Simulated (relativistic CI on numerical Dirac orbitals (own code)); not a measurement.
Radial parameters of Rn LIII

Method of calculation: Dirac-Coulomb-Breit CI, separate exchange-only KLI orbitals for each configuration, model QED (radiative potential, 1s self-energy scaled to tabulated hydrogen-like ionisation energies), unscaled Slater integrals (own radial code, finite nucleus).

Slater integrals F^k, G^k are unscaled and averaged over j, outside the closed core [Ar] 3d10; ζ comes from projecting the Hamiltonian with its Breit term on Σ l·s of the shell.

- 4s²4p⁴: F^2(4p,4p) = 305570, ζ(4p) = 1.1446e+06 cm⁻¹; <r>(4p) = 0.3304, <r^2>(4p) = 0.1239 (bohr units).
- 4s4p⁵: G^1(4s,4p) = 399910, ζ(4p) = 1.144e+06 cm⁻¹; <r>(4s) = 0.3201, <r^2>(4s) = 0.1155, <r>(4p) = 0.3304, <r^2>(4p) = 0.1239 (bohr units).
- 4s²4p³4d: F^2(4p,4p) = 305520, ζ(4p) = 1.1457e+06, F^2(4p,4d) = 302230, G^1(4p,4d) = 370660, G^3(4p,4d) = 238530, ζ(4d) = 142470 cm⁻¹; <r>(4p) = 0.3304, <r^2>(4p) = 0.1239, <r>(4d) = 0.3277, <r^2>(4d) = 0.1229 (bohr units).

Averages of the first 10 configurations, taken without configuration mixing, which lowers the lowest level and can move excited configurations by several eV; other configurations of the list can lie among them:

```csv
Configuration,Parity,States,Average energy above the lowest level (eV)
4s²4p⁴,even,15,145.9
4s4p⁵,odd,12,432.4
4s²4p³4d,odd,200,446.8
4p⁶,even,1,732.5
4s²4p³4f,even,280,700.9
4s4p⁴4d,even,300,727.3
4s4p⁴4f,odd,420,981.7
4p⁵4d,odd,60,1021.4
4s²4p²4d4f,odd,2100,1002.8
4s4p³4d²,odd,1800,1026.1
```

Run time: the run behind this needed 3.8 s of wall time on one thread of Intel Xeon Platinum 8375C (Ice Lake). The host was shared with other jobs.
